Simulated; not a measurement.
System: C3H9GaO3 (charge 0, singlet). 
Coordinates optimised at B3LYP-D3(BJ)/def2-TZVP:
SMILES: C[O][Ga]([O]C)[O]C
```xyz
16

C      0.5826     2.6990     0.2776
O     -0.4737     1.7541     0.2482
Ga    -0.2590     0.0021     0.0177
O     -1.7240    -0.9939    -0.0038
C     -1.6824    -2.4044    -0.1786
O      1.3010    -0.8481    -0.1939
C      2.5797    -0.2383    -0.1923
H      1.3188     2.4783     1.0575
H      1.1072     2.7617    -0.6816
H      0.1482     3.6781     0.4902
H     -0.6656    -2.7935    -0.2817
H     -2.1518    -2.8869     0.6831
H     -2.2481    -2.6732    -1.0750
H      2.8219     0.2076     0.7781
H      2.6718     0.5382    -0.9587
H      3.3222    -1.0111    -0.4038
```

Quantity: atomisation energy (electronic, to ground-state atoms), in kJ/mol. Correlated levels leave the core frozen unless marked. Open shells are spin-unrestricted. Spin-orbit coupling is left out. Frozen are the shells of the preceding noble gas and the d and f shells that filled before the atom's block. Non-relativistic. The coupled-cluster limit lacks core correlation, which all-electron functionals hold. CBS(X,Y): correlation extrapolated as X^-3; Hartree-Fock from the larger set.

| level | program | atomisation energy (kJ/mol) |
|---|---|---|
| HF/aug-cc-pVTZ | unnamed code | 4266.3 |
| LC-wPBE/def2-TZVPD | unnamed code | 5984.7 |
| RI-MP2/CBS(cc-pVTZ,cc-pVQZ) | unnamed code | 6152.8 |
| SCS-MP2/aug-cc-pVTZ | unnamed code | 5992.1 |

**Question.** Estimate the value at CCSD(T)/CBS(cc-pVTZ,cc-pVQZ) as computed with an electronic-structure code.

**Answer.** 6020.8 kJ/mol
